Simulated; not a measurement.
Results of a calculation; reference values are marked as such.
Q: Species: the californium ion Cf4+. Configuration: [Rn] 5f8. Code: a radial shooting solver on a logarithmic mesh with Libxc functionals. Model: scalar-relativistic Kohn-Sham, OLYP, spin-polarised, spherical densities, finite nucleus; open shells are filled with parallel spins first (spin-orbit coupling, left out, can overturn this in heavy ions); Fermi nuclear charge, rms radius 5.84 fm (estimated from 0.836 A^(1/3) + 0.57 fm). Some entries of the table are withheld. Estimate them.

orbital  occ.  eigenvalue (hartree)  <r> (bohr)
1s down     1             -4980.212     0.01240
1s up       1             -4980.212     0.01240
2s up       1             -956.3490     0.05199
2s down     1             -956.3474     0.05199
2p up       3             -776.3503     0.04935
2p down     3             -776.3487     0.04935
3s up       1             -247.6939      0.1343
3s down     1             -247.6608      0.1343
3p up       3             -198.4405      0.1400
3p down     3             -198.4055      0.1400
3d up       5             -159.7436      0.1278
3d down     5             -159.7156      0.1278
4s up       1             -66.67713      0.2889
4s down     1             -66.65474      0.2889
4p up       3             -50.61662      0.3139
4p down     3             -50.59701      0.3139
4d up       5             -35.88228      0.3245
4d down     5             -35.86019      0.3244
4f up       7             -20.78882      0.3153
4f down     7             -20.75541      0.3151
5s up       1             -16.57866      0.5892
5s down     1             -16.47630      0.5879
5p up       3             -11.46198      0.6663
5p down     3             -11.33351      0.6645
5d up       5              -6.46312      0.7693
5d down     5              -6.31317      0.7674
6s up       1              -3.74029       1.263
6s down     1              -3.60641       1.276
6p up       3              -2.45144       1.535
6p down     3              -2.35846       1.562
5f up       7              -1.87438         (1)
5f down     1              -1.72597         (2)
6d up       0              -1.29944         (3)
6d down     0              -1.25886         (4)
7s up       0              -1.25119       2.829
7s down     0              -1.23077       2.865

A: 
(1) 5f up <r> (bohr): 1.067
(2) 5f down <r> (bohr): 1.088
(3) 6d up <r> (bohr): 2.152
(4) 6d down <r> (bohr): 2.210

Time and hardware: the calculation behind this needed 0.47 s on one thread (processor not recorded).
